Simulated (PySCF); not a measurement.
H₄Cl₄Ga₂N₂, singlet, at a GFN2-xTB geometry (such geometries of metal compounds can be far from the true shape). Base run: PBE/def2-SVP (PySCF).

The PySCF input:
```python
from pyscf import gto, scf, dft

mol = gto.M(
    atom='''
Ga    1.43920067   -0.03095582   -0.00387373
Ga   -1.43919469    0.03098171    0.00553196
N     0.03113864    1.44933802   -0.01478942
H     0.04139656    2.05141753   -0.84034859
H     0.04708834    2.06695667    0.79916287
Cl    2.38756863   -0.02236163    1.84162503
Cl    2.35814627   -0.07985367   -1.86329403
N    -0.03108137   -1.44908992    0.03068180
H    -0.04721975   -2.07664370   -0.77558659
H    -0.04109637   -2.04099934    0.86360946
Cl   -2.37423959    0.08010331    1.85718512
Cl   -2.37151971    0.02191963   -1.84783897
''',
    basis='def2-svp',
    verbose=4,
)

mf = dft.RKS(mol)
mf.xc = 'pbe'
mf.kernel()
mf.analyze()
```

Variants of this job, named by their change:

| change | ΔE vs base (mEh) | fitting functions | dipole (D) |
|---|---|---|---|
| base | 0.000 | - | 0.02 |
| auxbasis = def2-tzvp-ri | [?] | [?] | 0.02 |
| auxbasis = even-tempered beta=3.0 | [?] | [?] | 0.02 |
| auxbasis = cc-pvtz-ri | -19703.7 | 1102 | 0.02 |
| auxbasis = even-tempered beta=1.6 | -0.006 | 2380 | 0.02 |
| auxbasis = def2-svp-ri | -22912.6 | 654 | 0.02 |
| auxbasis = cc-pvtz-jkfit | [?] | [?] | 0.02 |
| auxbasis = def2-universal-jfit | -0.864 | 462 | 0.02 |
| auxbasis = default (with mf = mf.density_fit()) | -0.864 | 462 | 0.02 |
| auxbasis = even-tempered beta=2.0 | -0.152 | 1634 | 0.02 |

**Question.** What belongs in the gaps?

**Answer.** 
- auxbasis = def2-tzvp-ri, ΔE vs base (mEh): -19634.0
- auxbasis = def2-tzvp-ri, fitting functions: 982
- auxbasis = even-tempered beta=3.0, ΔE vs base (mEh): -60.962
- auxbasis = even-tempered beta=3.0, fitting functions: 1084
- auxbasis = cc-pvtz-jkfit, ΔE vs base (mEh): -0.298
- auxbasis = cc-pvtz-jkfit, fitting functions: 1176

A fitting set is made for a task (jfit for Coulomb, jkfit for Coulomb and exchange, ri for correlation) and for a family of orbital bases.
